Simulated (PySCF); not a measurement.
Cost against size for one kind of job: PBE0-D3(BJ)/def2-SVP geometry optimisation, gas phase (PySCF); work: geometry optimisation from a GFN2-xTB start shaken at random. Hardware: one thread, Arm Neoverse V1 (aarch64), on a shared host. Times come from a shared host and carry two figures at best. Peak memory is the resident size of the whole Python process, interpreter and libraries included.

```csv
species (SMILES),atoms,electrons,basis functions,SCF cycles,gradient evaluations,wall time,peak memory
BOBF,7,30,71,100,15,17 s,0.30 GiB
C#CB(N)N,10,36,95,49,7,17 s,0.39 GiB
C#CC[S][AlH2],10,52,103,74,11,?,?
C[C@@H]1C[C@@H]([O][GeH3])C12CC2,23,96,214,75,11,?,?
[GeH3][O]C1CCC=CCC1,23,96,214,76,12,6.0 min,1.1 GiB
C=CC/C(C)=C(\C)[O][GeH3],23,96,214,111,15,7.6 min,1.1 GiB
C#[C][GeH2][O]C[C@@H](C)CC,23,96,214,67,9,?,?
```

Problem. Estimate the withheld figures.

Solution. `C#CC[S][AlH2]`: 46 s, 0.43 GiB; `C[C@@H]1C[C@@H]([O][GeH3])C12CC2`: 5.7 min, 1.1 GiB; `C#[C][GeH2][O]C[C@@H](C)CC`: 4.5 min, 1.1 GiB.

Problem. With all rows, how does the wall time grow with the number of basis functions N?

Solution. A straight line through log(time) against log(N) has slope 3.0 between N = 71 and 214, and the rows scatter about it by a factor of about 1.4 (standard error of the fit). This is a fit to these rows, whose iteration counts differ, not the method's formal scaling.

Problem. Which species took longest, and how many times the shortest run?

Solution. `C=CC/C(C)=C(\C)[O][GeH3]`, at 7.6 min: about 27 times the shortest (17 s).
